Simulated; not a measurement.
The gradient vanishes at this geometry of BH3N.

```xyz
5

B      0.7828    -0.5027     0.0120
N     -0.5067    -0.0200     0.0014
H      1.7561     0.1806    -0.0079
H     -0.7260     0.9505    -0.0236
H     -1.3062    -0.6083     0.0182
```
Charge 0, spin multiplicity 2.

### Question
Is this stationary point a minimum or a saddle point for Hartree-Fock/def2-TZVP, unrestricted? Give the evidence from the Hessian.

### Answer
Minimum. Modes (cm⁻¹): 634, 818, 882, 1160, 1373, 1761, 2702, 3773, 3873. At this point <S²> = 0.76.
